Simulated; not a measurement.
Problem. Valence configurations of Pa I (all share [Rn]). Method: scalar-relativistic Kohn-Sham, SCAN, spin-unpolarised, spherical densities, finite nucleus; meta-GGA in the generalised Kohn-Sham scheme; Fermi nuclear charge, rms radius 5.6995 fm; computed with a radial shooting solver on a logarithmic mesh with Libxc functionals. Order these by energy: 5f2 6d2 7s1; 5f2 6d3; 5f1 6d1 7s2 7p1; 5f3 7s2; 5f2 6d1 7s2; 5f1 6d2 7s2; 5f2.5 6d0.5 7s2; 6d3 7s2; 5f1 6d0.5 7s2 7p1.5.

Solution. From the lowest, in eV above it: 5f2 6d1 7s2 0.000; 5f2.5 6d0.5 7s2 0.310; 5f1 6d2 7s2 0.775; 5f3 7s2 0.996; 5f2 6d2 7s1 2.088; 5f1 6d1 7s2 7p1 3.265; 6d3 7s2 3.723; 5f2 6d3 4.086; 5f1 6d0.5 7s2 7p1.5 4.839. NIST lists [Rn] 5f2 6d1 7s2 as the ground configuration; this level of theory agrees among the configurations tried. The energies are those of spherical spin-averaged densities, not of single terms. No valid solution was reached for [Rn] 5f3 6d1 7s1.

Timing: 10 timed runs behind this (1 unconverged or failed) lasted 0.2 to 2.7 s of wall time each (median 0.23 s), on one thread (processor not recorded).
